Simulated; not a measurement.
The numbers below are computed, except where a source is named.
Polarisability of the astatine ion At2+, [Hg] 6p3, at imaginary frequency. Code: a radial shooting solver on a logarithmic mesh with Libxc functionals. Model: scalar-relativistic Kohn-Sham, LDA (Slater exchange, VWN5 correlation), spin-polarised, spherical densities, finite nucleus; open shells are filled with parallel spins first (spin-orbit coupling, left out, can overturn this in heavy ions); Fermi nuclear charge, rms radius 5.5391 fm. Response by self-consistent Sternheimer equations with the Hartree and adiabatic LDA kernel, the relativistic mass of each level held fixed and spin-orbit coupling left out.

w (hartree)  alpha1(iw) (bohr^3)
0.00266                    15.85
0.0143                     15.84
0.0360                     15.79
0.0697                     15.64
0.118                      15.26
0.186                      14.48
0.280                      13.09
0.413                      11.02
0.605                      8.475
0.892                      5.932
1.35                       3.819
2.12                       2.252
3.59                       1.139
6.94                      0.4327
17.5                      0.1029

Static values: alpha1 = 15.85 bohr^3 (2.349 angstrom^3; uncoupled 25.61). C6 = 131.2, triple-dipole C9 = 1454 atomic units. One-pole (London) frequency 4 C6 / (3 alpha1^2) = 0.696 hartree, against 0.887 for minus the highest occupied eigenvalue.

The run behind this took 1.5 s on one thread (processor not recorded).
